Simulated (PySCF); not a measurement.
HLiO, triplet, at a GFN2-xTB geometry (such geometries of metal compounds can be far from the true shape) (a higher spin typed on purpose: for a closed-shell molecule this is an excited state); HF/def2-SVP, IEF-PCM(water) in PySCF.

A correct input:

PySCF was given this input:
```python
from pyscf import gto, scf, solvent

mol = gto.Mole()
mol.atom = '''
    Li   -0.00000000   -0.00000000   -1.62820347
    O     0.00000000    0.00000000    0.43599268
    H     0.00000000    0.00000000    1.39666898
'''
mol.basis = 'def2-svp'
mol.spin = 2
mol.verbose = 3
mol.build()

mf = scf.UHF(mol)
mf = mf.PCM()
mf.with_solvent.method = 'IEF-PCM'
mf.with_solvent.eps = 78.3553
mf.kernel()
```

It converges to -82.77172 Eh.

Edit:
```diff
 mf = mf.PCM()
-mf.with_solvent.method = 'IEF-PCM'
+mf.with_solvent.method = 'IEFPCM-SMD'
 mf.with_solvent.eps = 78.3553
```

**Question.** Predict the outcome of the edited job.

**Answer.** The model's name is misspelt. The run stops with an error: `RuntimeError: Unknown implicit solvent model: IEFPCM-SMD`.

Edit:
```diff
 mf.with_solvent.method = 'IEF-PCM'
-mf.with_solvent.eps = 78.3553
+mf.with_solvent.eps = 'water'
 mf.kernel()
```

**Question.** What does the program do after this edit?

**Answer.** Eps was given the solvent's name. The run stops with an error: `TypeError: unsupported operand type(s) for -: 'str' and 'float'`.
